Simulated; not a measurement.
An input meant for AgGe₂ (charge 0, doublet; atoms displaced at random, 0.15 Å in each coordinate).

```yaml
crystal:
  periodic: [false, false, false]
  atoms:
    - {symbol: Ag, position_ang: [-2.296604, -0.939562, 0.290045]}
    - {symbol: Ge, position_ang: [0.441389, 1.679175, -0.411699]}
    - {symbol: Ge, position_ang: [2.201923, -1.555578, 0.845470]}
basis:
  gaussian: {orbitals: def2-TZVPD}
magnetization: {spin_polarized: true, initial_magnetization: 1}
hamiltonian: {xc: {name: revPBE}}
scf: {lower_state_search: light}
output: {forces: true}
```

```sh
$ dft run in.yaml --threads 4 --pin off --events-out ev --progress --plain --max-ram 3916MiB
```

Output, abridged:

```
Functional definition: revPBE
1099 factors; their error is unknown
mean field evaluation 1: about -117020.7237 eV, gradient 3.2e1 eV
mean field evaluation 2: about -116179.1527 eV, gradient 2.1e2 eV
mean field evaluation 4: about -117002.1090 eV, gradient 3.9e1 eV
mean field evaluation 8: about -117025.2321 eV, gradient 5.9e-1 eV
mean field evaluation 16: about -117025.2584 eV, gradient 5.2e-1 eV
mean field evaluation 32: about -117025.3001 eV, gradient 2.3e-5 eV
mean field evaluation 64: about -117024.8663 eV, gradient 3.8e0 eV
mean field evaluation 96: about -117024.9661 eV, gradient 1.2e-4 eV
mean field evaluation 128: about -117025.0505 eV, gradient 2.7e-1 eV
mean field evaluation 160: about -117024.3230 eV, gradient 4.4e0 eV
mean field evaluation 192: about -117025.2713 eV, gradient 1.3e0 eV
mean field evaluation 224: about -117024.8042 eV, gradient 1.4e0 eV
mean field evaluation 256: about -117025.2575 eV, gradient 4.9e-3 eV
mean field -117025.30011442 eV, -4300.6004566077 hartree, gradient 6.4e-6 eV, S^2 1.724565; 22 other end points of the search recorded, 0 dependent functions left out
reference -117025.30016608 eV, -4300.6004585061 hartree; 42, 41 occupied and 106, 107 virtual orbitals, 1099 factors
Total energy: -117025.30016608 eV, -4300.6004585061 hartree
Atom 0 at    -2.296604    -0.939562     0.290045 Å, force     0.717745     0.414721    -0.089565 eV/Å
Atom 1 at     0.441389     1.679175    -0.411699 Å, force    -0.090315    -1.144898     0.390805 eV/Å
Atom 2 at     2.201923    -1.555578     0.845470 Å, force    -0.627430     0.730177    -0.301239 eV/Å
Dipole moment:    -0.006670     0.025652    -0.032234 e Å
```

Question: What is wrong with this run?

Answer: The coordinates are in bohr but typed as ångström. The calculation finished and met its thresholds. The result belongs to that input, not to the species as meant. The charge 0 doublet is spin-contaminated (final ⟨S²⟩ up to 1.72, 0.75 for a pure state).

The run behind this (3 atoms in its input) needed 42 s (wall time) on 4 threads of Arm Neoverse V2. The host was shared, and the program was a development build.
